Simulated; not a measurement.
H6SbSi2, SMILES `[SiH3][Sb][SiH3]` radical. Total charge 0; spin multiplicity 2. Sb: def2 effective core potential.

```json
{"atom": "Si1", "x (Å)": "-1.160", "y (Å)": "1.314", "z (Å)": "-0.346"}
{"atom": "Sb2", "x (Å)": "1.199", "y (Å)": "1.293", "z (Å)": "0.663"}
{"atom": "Si3", "x (Å)": "1.213", "y (Å)": "-1.256", "z (Å)": "0.375"}
{"atom": "H4", "x (Å)": "-1.140", "y (Å)": "0.747", "z (Å)": "-1.722"}
{"atom": "H5", "x (Å)": "-1.674", "y (Å)": "2.707", "z (Å)": "-0.412"}
{"atom": "H6", "x (Å)": "-2.087", "y (Å)": "0.501", "z (Å)": "0.487"}
{"atom": "H7", "x (Å)": "2.505", "y (Å)": "-1.817", "z (Å)": "0.853"}
{"atom": "H8", "x (Å)": "1.037", "y (Å)": "-1.617", "z (Å)": "-1.058"}
{"atom": "H9", "x (Å)": "0.107", "y (Å)": "-1.872", "z (Å)": "1.158"}
```

**Question.** What are the harmonic wavenumbers in cm⁻¹ at PBE0-D4/def2-TZVP (finite differences of forces, unscaled)? (An estimate is asked.)

**Answer.** Computed: 29i, 81, 86, 309, 309, 444, 468, 472, 548, 841, 881, 930, 935, 936, 938, 2203, 2207, 2215, 2219, 2224, 2226.

Wall-clock times of runs on this molecule (9 atoms): PBE0-D4/def2-TZVP relaxation, 26 s; PBE0-D4/def2-TZVP vibrational analysis, 2.3 min. They ran on 4 threads of Arm Neoverse V1. The hosts were shared, and the program was a development build.
